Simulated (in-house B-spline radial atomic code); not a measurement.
## Ra²⁴⁺: [Kr] 4d10 4f14 5s2 (5p1/2)2

All numbers are computed (Dirac-Hartree-Fock, average of the jj configuration; Fermi nucleus of rms radius 5.7211 fm) with a radial B-spline atomic code at the basis-set limit, not measured.

Screening seen three ways: the hydrogenic charge with the same mean radius, Z_r = [3n² - l(l+1)]/(2<r>), the one with the same energy, Z_e = n√(-2ε), and Slater's rules. Values are occupation-weighted means over j. An effective charge above Z reflects the relativistic contraction of the inner shells.

```tsv
shell	electrons	ε (eV)	<r> (bohr)	Z_r	Z_e	Slater
1s	2	-105260	0.01457	102.99	87.96	87.70
2s	2	-19995	0.06042	99.31	76.67	83.85
2p	6	-17193	0.05569	89.78	71.10	83.85
3s	2	-5477.2	0.1569	86.07	60.19	76.75
3p	6	-4665.6	0.1594	78.40	55.55	76.75
3d	10	-3803.1	0.1462	71.83	50.16	66.85
4s	2	-1813.1	0.3419	70.20	46.18	60.25
4p	6	-1537.7	0.3633	63.31	42.52	60.25
4d	10	-1210.6	0.3783	55.52	37.73	48.85
4f	14	-872	0.3746	48.05	32.02	37.45
5s	2	-779.51	0.6821	54.98	37.85	31.75
5p	2	-720.18	0.7018	52.01	36.38	31.75
```

The least bound orbital is 5p1/2 at -720.2 eV, and it is also the most diffuse (<r> = 0.7018 bohr).

For the 1s electron the small component carries 11.5 % of the norm, the zero-frequency Breit interaction raises the level by 437.4 eV, self-energy by 293 eV, and vacuum polarisation lowers it by 68.55 eV.

Timing: the calculation behind this took 0.83 s of wall time on one thread (processor not recorded).
